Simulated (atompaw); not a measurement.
## phosphorus PAW (atompaw): all-electron and pseudo phase curves

P (Z = 15), PAW, made with atompaw 4.2.0.5 (LDA (PW92), scalar-relativistic). Core [Ne], reference 3s2 3p2 (charge +1). Waves: 3s (bound): rc 1.75 bohr; 3s channel at 0.7 Ry: rc 1.75 bohr; 3p (bound): rc 1.75 bohr; 3p channel at -0.75 Ry: rc 1.75 bohr; 3d channel at 0.05 Ry: rc 1.75 bohr; 3d channel at 2.25 Ry: rc 1.75 bohr. Local part: troulliermartins scheme with l = 3 at 0 Ry, radius 1.65 bohr. Core correction: smooth core density matched at 1.30 bohr. Augmentation charge: besselshape compensation charge, radius 1.70 bohr; PAW radius 1.75 bohr; waves and projectors: custom rrkj vanderbiltortho.

The phase is arctan(r·u′/u) with u = r·R(r), unwrapped; energies in Ry, scanned from -4 to 5 Ry. A pole is an energy at which the radial function vanishes at the test radius. The pseudo phase is shifted by a multiple of π to meet the all-electron one at the reference energy, and phase errors are pseudo minus all-electron; the curves can meet again beyond the range given. Levels narrower than the energy grid can be missing from the lists of poles.

Task: For each channel, where are the poles, and over which energies does the pseudopotential scatter like the atom?

Result:

```json
{"channel": "s", "radius (bohr)": "1.76", "reference energy (Ry)": "-1.71", "poles, all-electron": "1.91", "poles, pseudo": "1.91", "unbroken range about the reference energy with phases within 0.05 rad": "the whole range", "phase error 1 Ry above the reference energy (rad)": "-0.000"}
{"channel": "p", "radius (bohr)": "1.76", "reference energy (Ry)": "-1.05", "poles, all-electron": "2.94", "poles, pseudo": "2.91", "unbroken range about the reference energy with phases within 0.05 rad": "the whole range", "phase error 1 Ry above the reference energy (rad)": "-0.000"}
{"channel": "d", "radius (bohr)": "1.76", "reference energy (Ry)": "0.05", "poles, all-electron": "3.51", "poles, pseudo": "3.52", "unbroken range about the reference energy with phases within 0.05 rad": "the whole range", "phase error 1 Ry above the reference energy (rad)": "+0.000"}
```

Phases in the s channel:

```
E (Ry)  all-electron  pseudo
 -4.00         1.061   1.061
 -3.76         1.016   1.015
 -3.52         0.959   0.959
 -3.28         0.887   0.886
 -3.04         0.793   0.792
 -2.80         0.668   0.667
 -2.56         0.499   0.499
 -2.32         0.274   0.274
 -2.08        -0.006  -0.006
 -1.84        -0.311  -0.311
 -1.60        -0.590  -0.590
 -1.36        -0.814  -0.814
 -1.12        -0.982  -0.982
 -0.88        -1.107  -1.107
 -0.64        -1.201  -1.201
 -0.40        -1.274  -1.274
 -0.16        -1.331  -1.331
  0.08        -1.378  -1.378
  0.32        -1.416  -1.416
  0.56        -1.449  -1.449
  0.80        -1.477  -1.477
  1.04        -1.501  -1.501
  1.28        -1.523  -1.523
  1.52        -1.542  -1.543
  1.76        -1.560  -1.560
  2.00        -1.577  -1.577
  2.24        -1.592  -1.592
  2.48        -1.606  -1.607
  2.72        -1.620  -1.621
  2.96        -1.633  -1.634
  3.20        -1.646  -1.647
  3.44        -1.659  -1.661
  3.68        -1.672  -1.674
  3.92        -1.684  -1.687
  4.16        -1.697  -1.701
  4.40        -1.710  -1.716
  4.64        -1.724  -1.731
  4.88        -1.738  -1.748
```

Run time: the atompaw run behind this needed 0.85 s of wall time on one thread (processor not recorded).
